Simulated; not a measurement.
All-electron atom: Kr+ in [Ar] 3d10 4s1 4p5 5s1 (not the ground configuration).

Calculated with a radial shooting solver on a logarithmic mesh with Libxc functionals: scalar-relativistic Kohn-Sham, RPBE, spin-polarised, spherical densities, finite nucleus; open shells are filled with parallel spins first; Fermi nuclear charge, rms radius 4.1884 fm.

Energy parts (eV):
part                       energy
total                  -75890.141
kinetic                 77626.823
electron-nucleus      -182397.057
Hartree                 31494.679
exchange-correlation    -2614.587

Orbitals (lengths in bohr, moments of r in powers of bohr; <r^-3> diverges for s and p1/2; r(max) is where P^2 peaks):
\begin{tabular}{lrrrrrr}
orbital & occ. & eigenvalue (eV) & <r^2> & <r^4> & r(max) & <r^-3> \\ \hline
1s up & 1 & -14179.79 & 0.002318 & 0.00001385 & 0.02707 & - \\
1s down & 1 & -14179.57 & 0.002318 & 0.00001385 & 0.02707 & - \\
2s up & 1 & -1884.579 & 0.03970 & 0.002722 & 0.1542 & - \\
2s down & 1 & -1884.439 & 0.03970 & 0.002722 & 0.1542 & - \\
2p up & 3 & -1668.294 & 0.03137 & 0.001970 & 0.1234 & 1495 \\
2p down & 3 & -1668.109 & 0.03137 & 0.001970 & 0.1234 & 1495 \\
3s up & 1 & -283.9246 & 0.3229 & 0.1649 & 0.4669 & - \\
3s down & 1 & -283.6495 & 0.3225 & 0.1642 & 0.4670 & - \\
3p up & 3 & -215.0479 & 0.3415 & 0.1963 & 0.4632 & 221.9 \\
3p down & 3 & -214.7381 & 0.3407 & 0.1947 & 0.4633 & 222.0 \\
3d up & 5 & -101.1740 & 0.3794 & 0.3050 & 0.4113 & 26.94 \\
3d down & 5 & -100.7737 & 0.3756 & 0.2968 & 0.4113 & 27.05 \\
4s up & 1 & -40.8202 & 2.543 & 9.953 & 1.316 & - \\
4s down & 0 & -38.3717 & 2.579 & 10.35 & 1.315 & - \\
4p up & 3 & -25.6382 & 3.445 & 19.26 & 1.478 & 22.77 \\
4p down & 2 & -23.3700 & 3.573 & 21.04 & 1.491 & 22.08 \\
4d up & 0 & -6.9981 & 10.78 & 223.6 & 2.219 & 1.054 \\
4d down & 0 & -5.6178 & 11.66 & 254.0 & 2.358 & 0.8810 \\
5s up & 1 & -8.1606 & 19.06 & 541.6 & 3.689 & - \\
5p up & 0 & -5.4551 & 29.46 & 1298 & 4.464 & 2.555 \\
\end{tabular}

The highest occupied level is 5s up at -8.161 eV. The configuration is held as typed, so some empty levels lie below it. The electron density at the nucleus is 5.014e+04 e/bohr^3 (large components only). Spin moment in Bohr magnetons: 3. The spin density at the nucleus is 55.09 e/bohr^3 (1s 0.11, 2s 0.19, 3s 0.05, 4s 48.47, 5s 6.27). Summed over all electrons, <r^2> = 45.82 bohr^2, which gives a Langevin (diamagnetic) susceptibility term of -36.3 x 10^-6 cm^3/mol.

Timing: the run behind this took 0.24 s on one thread (processor not recorded).
